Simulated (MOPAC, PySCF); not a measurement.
[Mo(CO)5(H2S)], neutral singlet in the gas phase. 

Cartesian coordinates (Å):
```xyz
14

Mo     0.0732     0.0075    -0.0065
O      2.2485    -1.3750    -1.9215
C      1.4557    -0.8836    -1.2287
O      2.2246     2.1478     0.8415
C      1.4296     1.3549     0.5288
O     -2.0627     1.4361     1.9192
C     -1.2962     0.9126     1.2204
O     -0.8498     1.8837    -2.4404
C     -0.5194     1.2022    -1.5586
O      1.0267    -1.8439     2.4405
C      0.6712    -1.1882     1.5509
S     -1.6915    -1.8026    -0.6555
H     -2.8499    -1.1011    -0.8428
H     -1.5343    -1.9688    -2.0034
```
Charge 0, spin multiplicity 1.

All levels are single points at this geometry (BP86-D3(BJ)/def2-SVP); Pople sets use spherical d functions. Orbital energies aren't observables, and empty levels follow the basis.

SVWN5/6-31G* (LANL2DZ on Mo) in PySCF gives dipole (D) = 4.44.

Problem. Estimate the dipole (D) from each of these levels: B3LYP-D3(BJ)/def2-TZVP in PySCF; PBE-D3(BJ)/def2-TZVP in PySCF; TPSSh-D3(BJ)/def2-TZVP in PySCF; B3LYP/6-311+G** (LANL2DZ on Mo) in PySCF; B3LYP/6-31G* (LANL2DZ on Mo) in PySCF; B3LYP/LANL2DZ in PySCF; M06-2X/6-31G* (LANL2DZ on Mo) in PySCF; PBE/6-31G* (LANL2DZ on Mo) in PySCF; HF/6-31G* (LANL2DZ on Mo) in PySCF; AM1 in MOPAC; PM6 in MOPAC; PM7 in MOPAC.

Solution. 
```json
[
 {"level": "B3LYP-D3(BJ)/def2-TZVP in PySCF", "dipole (D)": "4.63"},
 {"level": "PBE-D3(BJ)/def2-TZVP in PySCF", "dipole (D)": "4.52"},
 {"level": "TPSSh-D3(BJ)/def2-TZVP in PySCF", "dipole (D)": "4.60"},
 {"level": "B3LYP/6-311+G** (LANL2DZ on Mo) in PySCF", "dipole (D)": "4.66"},
 {"level": "B3LYP/6-31G* (LANL2DZ on Mo) in PySCF", "dipole (D)": "4.36"},
 {"level": "B3LYP/LANL2DZ in PySCF", "dipole (D)": "4.89"},
 {"level": "M06-2X/6-31G* (LANL2DZ on Mo) in PySCF", "dipole (D)": "4.27"},
 {"level": "PBE/6-31G* (LANL2DZ on Mo) in PySCF", "dipole (D)": "4.28"},
 {"level": "HF/6-31G* (LANL2DZ on Mo) in PySCF", "dipole (D)": "4.54"},
 {"level": "AM1 in MOPAC", "dipole (D)": "4.99"},
 {"level": "PM6 in MOPAC", "dipole (D)": "4.82"},
 {"level": "PM7 in MOPAC", "dipole (D)": "4.47"}
]
```
